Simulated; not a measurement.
A set of 12 reactions (ligand exchange), with CCSD(T)/CBS values in kJ/mol:

| reaction | ΔE |
| --- | --- |
| `N[SiH]([SiH3])BF` + `OBO` → `OBOBF` + `N[SiH2][SiH3]` | -150.7 |
| `CBCl` + `N[SiH3]` → `CBN[SiH3]` + HCl | -34.1 |
| `C=C([SiH3])C[SiH3]` + `[OH][GeH]([F])[F]` → `[F][GeH]([F])[O][SiH3]` + `C=CC[SiH3]` | -100.8 |
| `FC[SiH2][ZnH]` + `OC(F)F` → `FC(F)[O][ZnH]` + `FC[SiH3]` | -56.5 |
| `C=N[SiH2]C` + CH₃NH₂ → `C=N[SiH2]NC` + CH₄ | -62.8 |
| `BC1(F)C=C1` + `O[CH2][GeH3]` → `BO[CH2][GeH3]` + `FC1C=C1` | -134.5 |
| `[SiH3][GeH]([Cl])[BH]Cl` + `CCNC` → `CCN(C)BCl` + `[SiH3][GeH2][Cl]` | -153.0 |
| `[OH][AlH][SiH2][SeH]` + `OCF` → `[OH][AlH][O]CF` + `[SiH3][SeH]` | -134.7 |
| `P[SiH2][SeH]` + `CCN[SiH3]` → `CCN([SiH3])P` + `[SiH3][SeH]` | 35.3 |
| `C=C[SiH2]O` + `BN` → `BN[SiH2]C=C` + H₂O | 42.1 |
| `BOC(C)F` + `N=C([SiH3])S` → `BSC(=N)[SiH3]` + `CC(O)F` | 37.6 |
| `C=N[SiH2]C` + HBr → `C[SiH2]Br` + `C=N` | -62.1 |

Gas-phase electronic energies from the program, PBE0-D4/def2-TZVP geometries. CCSD(T)/CBS is the MP2 limit (def2-TZVPP, def2-QZVPP) plus CCSD(T) − MP2 in def2-TZVPP, frozen cores. This one scheme is used for every species. DFT in def2-TZVPP. B3LYP here is the variant with VWN-RPA as its local correlation; programs differ in this. For Br, Ge, Se outer-core shells are correlated without core-valence functions, which leaves a few kJ/mol of doubt a bond. Scalar relativity is left out up to krypton. Each species was taken in one conformer, which may not be the lowest.

(1) Give the mean, mean absolute and largest difference (level minus CCSD(T)/CBS, kJ/mol) for: PBE-D4, r2SCAN-D4, PBE0-D4, B3LYP-D4, B2PLYP, r2SCAN, B3LYP, HF/def2-TZVPP, MP2/def2-TZVPP, SCS-MP2/def2-TZVPP, CCSD/def2-TZVPP, HF/def2-QZVPP, SCS-MP2/def2-QZVPP, HF/CBS(def2). (Best estimate.)

The largest T1 diagnostic in the set is 0.015, for `BSC(=N)[SiH3]` (customary mark 0.02).

CCSD(T)/CBS is a level of theory with its own doubt, and the functionals carry their triple-zeta basis error, so these figures describe this set and don't rank the functionals.

Answers

(1) The calculation gave: 
```tsv
level	mean	mean absolute	largest
PBE-D4	8.2	9.3	22.1
r2SCAN-D4	2.4	2.9	9.2
PBE0-D4	5.7	6.6	16.9
B3LYP-D4	0.6	3.2	6.9
B2PLYP	-0.6	4.6	9.1
r2SCAN	2.7	3.0	10.5
B3LYP	1.8	5.2	12.7
HF/def2-TZVPP	-5.0	11.7	-29.0
MP2/def2-TZVPP	-2.7	3.8	-9.1
SCS-MP2/def2-TZVPP	-3.3	5.7	-12.2
CCSD/def2-TZVPP	-0.9	3.0	-4.8
HF/def2-QZVPP	-5.9	12.8	-31.3
SCS-MP2/def2-QZVPP	-3.4	5.2	-12.1
HF/CBS(def2)	-6.1	13.0	-31.6
```

Wall times of runs on species here (2 to 15 atoms): PBE-D4/def2-TZVPP single point (46 runs), 0.25 to 20 s each on 2 to 4 threads, plus one NVIDIA H100 GPU for 3 of the runs; r2SCAN-D4/def2-TZVPP single point (46 runs), 0.45 to 16 s each on 2 to 4 threads, plus one NVIDIA H100 GPU for 3 of the runs; MP2/def2-QZVPP single point (35 runs), 3.9 to 86 s each on 2 to 4 threads, plus one NVIDIA H100 GPU for 3 of the runs; PBE0-D4/def2-TZVP vibrational analysis (35 runs), 0.8 s to 5 min each on 2 to 4 threads. They ran on various AMD EPYC, Arm Neoverse and Intel Xeon processors (where recorded). Some hosts and some GPUs were shared, so the times are rough. The program was a development build.
